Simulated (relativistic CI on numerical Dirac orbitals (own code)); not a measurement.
Radial Dirac CI calculation of No+.

Command:

```sh
python run_levels.py task.json out
```

Input:

```
atom No  Z=102  charge=1  electrons=101
nucleus A=259  rms_radius_fm=5.8989
hamiltonian dirac-coulomb  breit=on  qed=on  c_scale=1
orbitals kli  potential=per-configuration
slater_scale 1
correlation none
mixing on
grid step=0.04 r_max=161.8
scf mixing=0.4 start=green max_iterations=150 tolerance=2e-08 node_fill=0.05
configurations
  [Rn] 5f14 7s
end
```

Output:

```
SCF 1: [Rn] 5f14 7s
 iter      energy (Ha)   residual   last orbital (Ha)
    1    -36693.560433   2.72e+00     -0.84276
    2    -36736.743829   1.09e+00     -0.51765
    3    -36739.667963   5.13e-01     -0.46976
    4    -36740.498762   1.24e-01     -0.44427
    5    -36740.512635   2.98e-02     -0.43920
    6    -36740.510140   3.24e-02     -0.43651
    7    -36740.518965   6.73e-04     -0.43826
    8    -36740.520424   7.59e-03     -0.43849
    9    -36740.519100   3.99e-04     -0.43801
   10    -36740.519039   6.50e-05     -0.43798
   11    -36740.519025   9.03e-07     -0.43797
   12    -36740.519026   3.23e-06     -0.43797
   13    -36740.519025   1.29e-07     -0.43797
   14    -36740.519025   3.82e-08     -0.43797
   15    -36740.519025   2.30e-09     -0.43797
orbital energies (Ha): 5d3/2 -6.0392  5d5/2 -5.4540  5f5/2 -0.6039  5f7/2 -0.5196  6s -2.6716  6p1/2 -1.7613  6p3/2 -1.1497  7s -0.4380
configuration averages (Ha): Dirac-Coulomb, Breit, QED
  7s                          -36740.519025   55.221036   39.652703
levels: no., configuration, term, J, E (cm-1), weight
   1 7s                     2S   1/2              0.0  1.00
lowest total energy -36645.645286 Ha
end: converged
```

Against the reference input this run has: grid step 0.04. The reference run ends at -36645.646408 Ha with Breit and QED terms.

Run time about 0.056 s of CPU on one thread of Neoverse-V2 (shared host).
